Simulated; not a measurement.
Lr36+, 67 electrons, occupied as [Kr] 4d10 4f14 5s2 5p5 (the NIST ground configuration). Calculated with a radial shooting solver on a logarithmic mesh with Libxc functionals: non-relativistic Kohn-Sham, PBE, spin-polarised, spherical densities, point nucleus; open shells are filled with parallel spins first (spin-orbit coupling, left out, can overturn this in heavy ions); relativity is left out, which matters for an element this heavy.

Unscreened Slater integrals over Kohn-Sham orbitals (eV). They are taken over the spin-up orbitals.

F0(5p,5p): 41.933
F2(5p,5p): 22.562
F0(5p,5s): 42.199
G1(5p,5s): 29.178
F0(5p,4f): 51.716
F2(5p,4f): 16.344
G2(5p,4f): 4.4896
G4(5p,4f): 4.3644
F0(5s,5s): 42.478
F0(5s,4f): 52.166
G3(5s,4f): 4.4947
F0(4f,4f): 88.546
F2(4f,4f): 46.846
F4(4f,4f): 30.551
F6(4f,4f): 22.345

Derived for the open shells (J is the average intra-shell exchange parameter used in DFT+U). 5p: J = F2/5 = 4.512 eV.

Timing: the calculation behind this took 0.2 s (wall time) on one thread (processor not recorded).
